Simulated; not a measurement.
PBE exchange is replaced step by step with exact exchange (0 % is PBE, 25 % PBE0; no dispersion term), basis def2-SVP. System: WCp2(C2H2) (C12H12W). The state is a singlet with charge 0. Geometry: PBE-D4/def2-SVP, each spin state at its own.

Geometry of the singlet:

```xyz
25

W     0.0804    0.1218   -0.0073
C    -1.6017   -0.9692   -1.0944
C    -0.5164   -0.7954   -2.0389
C    -0.4143    0.6126   -2.2775
C    -1.3754    1.2929   -1.4735
C    -2.1089    0.3318   -0.7067
H    -2.0062   -1.9297   -0.7652
H     0.0275   -1.5854   -2.5682
H     0.3289    1.0961   -2.9204
H    -1.4854    2.3802   -1.4025
H    -2.9694    0.5361   -0.0603
C    -0.2053   -1.7608    1.2479
C    -0.4231   -0.6226    2.1181
C     0.8421    0.0362    2.2405
C     1.8026   -0.6453    1.4370
C     1.1685   -1.7519    0.7866
H    -0.9453   -2.5311    1.0167
H    -1.3348   -0.3881    2.6781
H     1.0275    0.9568    2.8042
H     2.8406   -0.3297    1.2872
H     1.6607   -2.5136    0.1721
C     1.6489    1.5137   -0.4745
C     0.7676    2.1393    0.2638
H     2.6113    1.6815   -0.9824
H     0.5796    3.1239    0.7197
```

In the def2 sets W takes a core potential; there is no spin–orbit coupling.

```csv
exact exchange (%),HOMO (eV),LUMO (eV),gap (eV),triplet − singlet (kJ/mol)
10,-3.97,-0.46,3.51,138.7
15,-4.17,-0.27,3.90,137.9
35,-4.99,0.51,5.49,133.4
50,-5.63,1.08,6.72,128.9
```

Task: Estimate the row for 5 %.

Result: 
```
exact exchange (%)  HOMO (eV)  LUMO (eV)  gap (eV)  triplet − singlet (kJ/mol)
                 5      -3.78      -0.66      3.12                       139.4
```

Timing: 10 timed runs behind this (inputs of 25 atoms) took 2.2 to 7 s of wall time each (median 2.8 s), on one NVIDIA H100 GPU, with 2 threads of AMD EPYC 7R13. Launch command: `dft run in.yaml --threads 2 --pin off --events-out ev --progress --plain --max-ram 31744MiB --backend cuda --devices 0, --max-vram 18GiB`. The hosts and some GPUs were shared, so the times are rough. The program was a development build.
